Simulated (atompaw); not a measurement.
# Pseudopotential generation for radium (Ra): PAW (atompaw), LDA (PW92), scalar-relativistic.

```json
{
 "Element": "Ra (Z = 88)",
 "Generator": "atompaw 4.2.0.5",
 "Type": "PAW",
 "Functional": "LDA (PW92)",
 "Relativity": "scalar-relativistic",
 "Frozen core": "[Rn]",
 "Valence charge": "2",
 "Reference configuration": "6d0 7s2 7p0",
 "Partial waves": "7s (bound): rc 3.00 bohr; 7s channel at 0.25 Ry: rc 3.00 bohr; 7p (bound, empty): rc 3.00 bohr; 7p channel at 2.75 Ry: rc 3.00 bohr; 6d (bound, empty): rc 3.00 bohr; 6d channel at 1.5 Ry: rc 3.00 bohr; 5f channel at 0.25 Ry: rc 3.00 bohr; 5f channel at 1.7 Ry: rc 3.00 bohr",
 "Local potential": "troulliermartins scheme with l = 4 at 0.5 Ry, radius 2.40 bohr",
 "Core correction": "smooth core density matched at 2.40 bohr",
 "Augmentation charge": "sinc compensation charge, radius 2.70 bohr; PAW radius 3.00 bohr; waves and projectors: custom rrkj gramschmidtortho"
}
```

All-electron outer shells of the reference configuration (LDA (PW92), scalar-relativistic, ld1.x):

```json
{"shell": "6s", "level (eV)": "-35.19", "outermost node (bohr)": "0.86", "outermost maximum (bohr)": "1.51"}
{"shell": "6p", "level (eV)": "-16.70", "outermost node (bohr)": "0.98", "outermost maximum (bohr)": "1.84"}
{"shell": "7s", "level (eV)": "-3.42", "outermost node (bohr)": "1.99", "outermost maximum (bohr)": "4.00"}
{"shell": "6d", "level (eV)": "-1.43", "outermost node (bohr)": "1.22", "outermost maximum (bohr)": "3.03"}
{"shell": "7p", "level (eV)": "-1.06", "outermost node (bohr)": "2.56", "outermost maximum (bohr)": "5.74"}
```

Does this generation succeed?

No. atompaw 4.2.0.5 stopped with "atompaw: The overlap operator has at least one negative eigenvalue!": the overlap operator built from these waves and projectors is not positive definite.

The atompaw run behind this lasted 14 s of wall time on one thread (processor not recorded).
